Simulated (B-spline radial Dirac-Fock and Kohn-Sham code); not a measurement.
Scattering functions of Fr³⁶⁺

System: Fr³⁶⁺ in the configuration [Kr] 4d10 4f5.

Input of the calculation (task.json; shells as n, l, electrons):

```json
{"items": [{
  "Z": 87,
  "q": 36,
  "cfg": [[1, 0, 2], [2, 0, 2], [2, 1, 6], [3, 0, 2], [3, 1, 6], [3, 2, 10], [4, 0, 2], [4, 1, 6], [4, 2, 10], [4, 3, 5]],
  "A": 223,
  "rrms": 5.6951,
  "do": ["scatter"],
  "s": [0.0, 0.05, 0.1, 0.15, 0.2, 0.25, 0.3, 0.35, 0.4, 0.45, 0.5, 0.6, 0.7, 0.8, 0.9, 1.0, 1.1, 1.2, 1.4, 1.6, 1.8, 2.0, 2.5, 3.0, 3.5, 4.0, 5.0, 6.0],
  "pz": [0, 0.1, 0.14, 0.2, 0.29, 0.4, 0.57, 0.81, 1.2, 1.6, 2.3, 3.3, 4.7, 6.6, 9.4, 13.0, 19.0, 27.0, 38.0, 54.0, 76.0],
  "hv_scatter": [2000, 5000, 10000, 17479.3, 100000, 200000, 500000, 1000000]
}]}
```

Launch: `python xray_run.py task.json out`

The computed values come from a B-spline atomic structure program: configuration-average Dirac-Fock orbitals. f₀ is the Fourier transform of the spherical electron density, S the Waller-Hartree incoherent function, and s = sin θ/λ. The electron scattering factor follows from the Mott-Bethe formula f_e = 0.023934 Å⁻¹·(Z − f₀)/s².

```
s (Å⁻¹)      f₀       S  f_e (Å)
      0  51.000   0.000        –
   0.05  50.931   0.052  345.313
    0.1  50.724   0.208   86.824
   0.15  50.381   0.465   38.953
    0.2  49.908   0.818   22.194
   0.25  49.309   1.261   14.433
    0.3  48.593   1.787   10.214
   0.35  47.766   2.387    7.665
    0.4  46.840   3.053    6.008
   0.45  45.823   3.773    4.867
    0.5  44.728   4.540    4.047
    0.6  42.349   6.172    2.969
    0.7  39.797   7.879    2.306
    0.8  37.165   9.603    1.864
    0.9  34.537  11.300    1.550
      1  31.988  12.945    1.317
    1.1  29.574  14.522    1.136
    1.2  27.339  16.027    0.992
    1.4  23.494  18.828    0.775
    1.6  20.506  21.384    0.622
    1.8  18.270  23.725    0.508
      2  16.606  25.863    0.421
    2.5  13.797  30.337    0.280
      3  11.604  33.698    0.201
    3.5   9.589  36.253    0.151
      4   7.891  38.277    0.118
      5   5.757  41.334    0.078
      6   4.762  43.536    0.055
```

f₀ starts at the number of electrons, 51, and has fallen to half at s ≈ 1.30 Å⁻¹. The sum of ⟨r²⟩ over the electrons is 3.766 bohr². For an ion f_e diverges as s goes to zero, because of the net charge.
